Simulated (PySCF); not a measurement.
# How methods differ on the fine-structure interval of Ra⁷⁹⁺

Ra⁷⁹⁺ [He] 2s2 2p5 [2p1/2^2 2p3/2^3, M_J = 3/2] → Ra⁷⁹⁺ [He] 2s2 2p5 [2p1/2^1 2p3/2^4, M_J = 1/2], as a difference of total energies. All numbers are calculated (PySCF 2.14, the two-component X2C-1e Hamiltonian, in an uncontracted even-tempered set (16 s from 73 bohr⁻², ratio 2.4; 13 p from 94 bohr⁻², ratio 2.4; 5 d from 320 bohr⁻², ratio 2.6; 4 f from 480 bohr⁻², ratio 2.6)). Correlated levels: nothing frozen; the 22 highest virtual spinors dropped. "Screened" scales the spin-orbit matrix elements by Boettger's factors to mimic the two-electron term; Breit and QED terms are absent.

```
                    method  fine-structure interval (cm⁻¹)
 GHF (screened spin-orbit)                        25610000
GMP2 (screened spin-orbit)                        25613000
     GHF (bare spin-orbit)                        26323000
```
